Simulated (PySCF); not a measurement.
BFO, triplet, geometry from GFN2-xTB (a higher spin typed on purpose: for a closed-shell molecule this is an excited state); CCSD/6-31G* (PySCF).

Starting point, a job that works:

PySCF was given this input:
```python
from pyscf import gto, scf, cc

mol = gto.Mole()
mol.atom = '''
    F    -0.99621526    0.24724638    0.11745443
    B     0.04267924   -0.54682470   -0.35213529
    O     1.09406763    0.06361327    0.08794831
'''
mol.basis = '6-31g*'
mol.spin = 2
mol.verbose = 4
mol.build()

mf = scf.UHF(mol)
mf.kernel()

mycc = cc.CCSD(mf)
mycc.kernel()
print('E(CCSD) = %.10f' % mycc.e_tot)
mf.analyze()
```

It converges to -199.33473 Eh.

Edit:
```diff
 mol.spin = 2
+mol.unit = 'Bohr'
 mol.build()
```

Q: What does the program do after this edit?

A: unit='Bohr' was typed over coordinates in ångström. The run ends without an error, but with the wrong result: -195.58302 Eh against -199.33473 Eh for the correct input (3.75 Eh). Signs: nuclear repulsion 97.64 Eh in place of 51.67 Eh.

Edit:
```diff
 mol.spin = 2
+mol.charge = 1
 mol.build()
```

Q: Predict the outcome of the edited job.

A: The charge was typed as 1. The program stops before any SCF cycle: `RuntimeError: Electron number 21 and spin 2 are not consistent`.

Edit:
```diff
 mol.spin = 2
+mol.max_memory = 4
 mol.build()
```

Q: What does the program do after this edit?

A: max_memory was typed in GB, but PySCF reads MB. The program accepts it and gives the same energy as the correct input, -199.33473 Eh, so here the slip does no harm.

Edit:
```diff
 mf = scf.UHF(mol)
+mf.max_cycle = 2
 mf.kernel()
```

Q: Predict the outcome of the edited job.

A: The correlated step ran on an unconverged SCF. The run doesn't converge: `SCF not converged.`.
